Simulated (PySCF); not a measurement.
Computed with M06-2X/def2-TZVP // PBE0-D3(BJ)/def2-SVP run with PySCF. All species are isolated molecules in the gas phase. One relaxed conformer stands for a flexible species; it need not be the lowest. 

Reference species: [Ga(CH3)3(H2O)] (neutral, multiplicity 1).

```yaml
HOMO: -8.10 eV
HOMO–LUMO gap: 8.52 eV
```

Changed species: [Ga(CH3)3(NH3)] (adduct with NH3; the reference has adduct with H2O).

### Question
Give the shifts of the HOMO and HOMO–LUMO gap.

### Answer
the HOMO goes up by 0.21 eV, to -7.89 eV; the HOMO–LUMO gap decreases by 0.11 eV, to 8.41 eV.
